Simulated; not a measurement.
All-electron atom: Hg in [Hg].

Calculated with a radial shooting solver on a logarithmic mesh with Libxc functionals: Dirac Kohn-Sham, PW91, spin-unpolarised, spherical densities, finite nucleus; Fermi nuclear charge, rms radius 5.4648 fm.

Energy parts (eV):
total: -534954.27
kinetic: 616701.22
electron-nucleus: -1349198.55
Hartree: 207761.43
exchange-correlation: -10218.37

Orbitals (lengths in bohr, moments of r in powers of bohr; r(max) is where P^2 peaks):
orbital  occ.  eigenvalue (eV)   r(max)  small-component weight
1s1/2       2        -83002.61  0.01022                9.25e-02
2s1/2       2        -14699.85  0.05937                2.13e-02
2p1/2       2        -14109.04  0.04361                2.14e-02
2p3/2       4        -12160.96  0.05110                1.89e-02
3s1/2       2        -3487.965   0.1670                7.11e-03
3p1/2       2        -3220.649   0.1558                7.06e-03
3p3/2       4        -2789.168   0.1709                6.36e-03
3d3/2       4        -2344.603   0.1330                6.24e-03
3d5/2       6        -2252.141   0.1372                6.05e-03
4s1/2       2        -766.7783   0.3762                2.42e-03
4p1/2       2        -651.9535   0.3742                2.33e-03
4p3/2       4        -547.7444   0.4053                2.06e-03
4d3/2       4        -359.6040   0.3976                1.86e-03
4d5/2       6        -340.1752   0.4071                1.79e-03
5s1/2       2        -117.9082   0.8285                6.23e-04
4f5/2       6         -98.0743   0.3643                1.42e-03
4f7/2       8         -93.8801   0.3688                1.39e-03
5p1/2       2         -79.9826   0.8730                5.37e-04
5p3/2       4         -61.6817   0.9522                4.52e-04
5d3/2       4         -11.0587    1.142                2.51e-04
5d5/2       6          -9.2216    1.180                2.31e-04
6s1/2       2          -6.8980    2.205                6.85e-05

The highest occupied level is 6s1/2 at -6.898 eV. Summed over all electrons, <r^2> = 61.42 bohr^2, which gives a Langevin (diamagnetic) susceptibility term of -48.6 x 10^-6 cm^3/mol. The density falls to 0.001 e/bohr^3 at r = 4.30 bohr. The electron density at the nucleus is 2.324e+06 e/bohr^3. For comparison, the ionisation energy in NIST's Atomic Spectra Database is 10.438 eV (measured). In exact Kohn-Sham theory the highest level is minus the ionisation energy, but local and semilocal functionals leave it too shallow, through self-interaction and a potential that decays too fast; potentials with the right tail come closer.

Timing: the calculation behind this needed 0.22 s of wall time on one thread (processor not recorded).
